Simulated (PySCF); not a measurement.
# Broadened absorption spectrum of TiCp*Cl3

Compound: TiCp*Cl3, C10H15Cl3Ti (singlet state).
Cartesian coordinates in Å at the PBE0-D3(BJ)/def2-SVP level; atoms count from 1:
```xyz
29
C10H15Cl3Ti angstrom
Ti     0.0934    0.0017   -1.6547
C     -1.5279   -2.2424    0.3685
C     -0.6955   -1.0092    0.3058
C      0.7275   -0.9534    0.3595
C      1.6450   -2.1299    0.3568
C      1.1146    0.4198    0.4092
C      2.5009    0.9399    0.5748
C     -0.0667    1.2104    0.3434
C     -0.1242    2.6985    0.4044
C     -1.1852    0.3268    0.2629
C     -2.6193    0.7259    0.1738
H     -1.7750   -2.4690    1.4192
H     -1.0025   -3.1087   -0.0533
H     -2.4683   -2.1259   -0.1857
H      2.6306   -1.8642   -0.0473
H      1.2426   -2.9443   -0.2622
H      1.7874   -2.5212    1.3777
H      2.6261    1.9183    0.0919
H      2.7316    1.0593    1.6465
H      3.2429    0.2594    0.1379
H      0.7630    3.1569   -0.0531
H     -0.1737    3.0335    1.4540
H     -1.0051    3.0876   -0.1217
H     -2.7312    1.7003   -0.3192
H     -3.0677    0.7947    1.1788
H     -3.2021   -0.0057   -0.4030
Cl     2.1553   -0.0055   -2.4651
Cl    -0.8772    1.7396   -2.6289
Cl    -0.8587   -1.7353   -2.6405
```

Computed, not measured: TDDFT wB97X-D/def2-SVPD, vertical, gas phase, core orbitals frozen in the response in PySCF.

Computed states:

```csv
state,E (eV),f
S1,3.18,0.0001
S2,3.29,0.0091
S3,3.39,0.014
S4,3.40,0.013
S5,3.49,0.0067
S6,3.51,0.011
S7,4.55,0.0000
S8,4.67,0.0095
S9,4.67,0.0076
S10,4.70,0.0076
S11,4.71,0.0089
S12,4.76,0.0003
S13,4.84,0.0001
S14,4.97,0.0013
```

Each state is given a Gaussian of 0.5 eV full width at half maximum, with ε(max) = 2.175×10⁸ f / Δν̃ (Δν̃ the width in cm⁻¹). The width is an assumption, not a result. The curve ends short of the highest state used, and states not computed would add to its high-energy end.

Task: What does the envelope look like, and where are its maxima?

Result: 
| λ (nm) | ε (L mol⁻¹ cm⁻¹) |
| --- | --- |
| 283.5 | 613 |
| 290.0 | 281 |
| 296.5 | 115 |
| 303.0 | 63 |
| 309.5 | 91 |
| 316.0 | 204 |
| 322.5 | 425 |
| 329.0 | 772 |
| 335.5 | 1230 |
| 342.0 | 1741 |
| 348.5 | 2218 |
| 355.1 | 2574 |
| 361.6 | 2737 |
| 368.1 | 2698 |
| 374.6 | 2484 |
| 381.1 | 2152 |
| 387.6 | 1765 |
| 394.1 | 1378 |
| 400.6 | 1029 |
| 407.1 | 739 |
| 413.6 | 511 |
| 420.1 | 343 |
| 426.6 | 223 |
| 433.1 | 142 |
| 439.6 | 88 |
| 446.1 | 54 |
| 452.6 | 32 |
| 459.1 | 19 |
| 465.6 | 11 |
| 472.1 | 6 |
| 478.6 | 4 |
| 485.1 | 2 |
| 491.7 | 1 |
| 498.2 | 1 |
| 504.7 | 0 |
| 511.2 | 0 |

Maxima: 364 nm (3.41 eV), ε about 2700, made up of S2 (15%), S3 (28%), S4 (25%), S5 (12%) and S6 (20%) (ε in L mol⁻¹ cm⁻¹; maxima over ε = 5, shares over 10%). At its high-energy end, 4.37 eV, the curve is still rising (ε about 600, from S8, S9, S10 and S11).

Task: Coming from long wavelengths, where does ε first pass 100 L mol⁻¹ cm⁻¹?

Result: At about 438 nm (2.83 eV), 0.34 eV below S1.

Task: What would ε be at 3.41 eV, the highest of these maxima, with half the width (0.25 eV)?

Result: About 4720 L mol⁻¹ cm⁻¹ against 2750, a factor of about 1.7; a lone state at its own centre would give exactly 2.

Task: On this curve, what absorbance would a 10⁻⁴ mol/L sample give at 308 nm over a 1 cm path?

Result: 308 nm is 4.025 eV, where ε is about 78 L mol⁻¹ cm⁻¹, so A = ε c l ≈ 0.0078 (Beer–Lambert, with the gas-phase spectrum and the assumed width).

Hardware: 2 threads of an Intel Xeon 6975P-C, no GPU (shared host). Cost: 4.1 min wall, 8.8 min CPU (grids of density and orbitals included), 4.1 GiB resident at most.
